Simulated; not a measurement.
Consider the isomerisation: `Cc1cccc2cccnc12` → `Cc1ccc2ccccc2n1`.

Computed with an electronic-structure code on PBE0-D4/def2-TZVP structures; ΔE is electronic, products minus reactants. CCSD(T)/CBS adds triple-zeta CCSD(T) − MP2 to the extrapolated MP2 energy (def2 sets, frozen cores). DFT in def2-TZVPP. B3LYP here is the variant with VWN-RPA as its local correlation; programs differ in this.

```csv
level,ΔE (kJ/mol),difference from CCSD(T)/CBS
PBE-D4,-5.6,0.4
r2SCAN-D4,-6.3,-0.3
r2SCAN,-6.8,-0.8
B3LYP,-8.3,-2.3
CAM-B3LYP,-8.2,-2.2
LC-ωPBE,-8.0,-2.0
RPA@PBE/def2-TZVPP,-5.0,1.0
CCSD/def2-TZVPP,-6.5,-0.5
CCSD(T)/def2-TZVPP,-5.7,0.3
MP2/def2-QZVPP,-3.5,2.5
CCSD(T)/CBS,-6.0,0
```

Largest T1 diagnostic among the species: 0.012.

Leaving LDA and LC-ωPBE aside and taking each functional with its dispersion term where it has one, the values, not all of them listed here, spread over 2.0 kJ/mol, from CAM-B3LYP-D4 to revPBE-D4. In def2-TZVPP, CCSD(T) changes the Hartree–Fock value by +5.4 kJ/mol (the triples alone add +0.8 kJ/mol) and MP2 changes it by +7.8 kJ/mol.

CCSD(T)/CBS has its own doubt, a few kJ/mol and more with outer-core shells, so smaller differences from it don't rank the levels.

Wall times of runs on species here (20 atoms): revPBE-D4/def2-TZVPP single point (2 runs), 2.4 to 4.1 s each; CCSD(T)/def2-TZVPP single point (2 runs), 44 to 64 s each. They ran on one NVIDIA H100 GPU, with 4 threads of AMD EPYC 7R13. The hosts and some GPUs were shared, so the times are rough. The program was a development build.
